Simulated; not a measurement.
Lu I, 71 electrons, occupied as [Xe] 4f14 5d0.75 6s2 6p0.25 (fractional occupations, a model configuration). Calculated with a radial shooting solver on a logarithmic mesh with Libxc functionals: scalar-relativistic Kohn-Sham, MS2 meta-GGA, spin-polarised, spherical densities, finite nucleus; open shells are filled with parallel spins first (spin-orbit coupling, left out, can overturn this in heavy ions); meta-GGA in the generalised Kohn-Sham scheme; Fermi nuclear charge, rms radius 5.37 fm.

Unscreened Slater integrals over Kohn-Sham orbitals (cm^-1). They are taken over the spin-up orbitals.

\begin{tabular}{lr}
integral & value \\ \hline
F0(6p,6p) & 38731 \\
F2(6p,6p) & 20469 \\
F0(6p,5d) & 46768 \\
F2(6p,5d) & 17037 \\
G1(6p,5d) & 14273 \\
G3(6p,5d) & 9490.6 \\
F0(6p,6s) & 44600 \\
G1(6p,6s) & 25333 \\
F0(6p,4f) & 51692 \\
F2(6p,4f) & 4229.3 \\
G2(6p,4f) & 1051.0 \\
G4(6p,4f) & 927.32 \\
F0(5d,5d) & 72886 \\
F2(5d,5d) & 34678 \\
F4(5d,5d) & 21918 \\
F0(5d,6s) & 61053 \\
G2(5d,6s) & 22353 \\
F0(5d,4f) & 99907 \\
F2(5d,4f) & 19456 \\
F4(5d,4f) & 8889.7 \\
G1(5d,4f) & 9198.4 \\
G3(5d,4f) & 6991.2 \\
G5(5d,4f) & 5210.1 \\
F0(6s,6s) & 55397 \\
F0(6s,4f) & 72790 \\
G3(6s,4f) & 2192.1 \\
F0(4f,4f) & 284530 \\
F2(4f,4f) & 133010 \\
F4(4f,4f) & 83040 \\
F6(4f,4f) & 59631 \\
\end{tabular}

Derived for the open shells (J is the average intra-shell exchange parameter used in DFT+U). 5d: Racah B = F2/49 - 5 F4/441 = 459.2 cm^-1, C = 35 F4/441 = 1740 cm^-1, C/B = 3.79, F4/F2 = 0.632, J = (F2 + F4)/14 = 4043 cm^-1. 6p: J = F2/5 = 4094 cm^-1.

The run behind this took 0.39 s of wall time on one thread (processor not recorded).
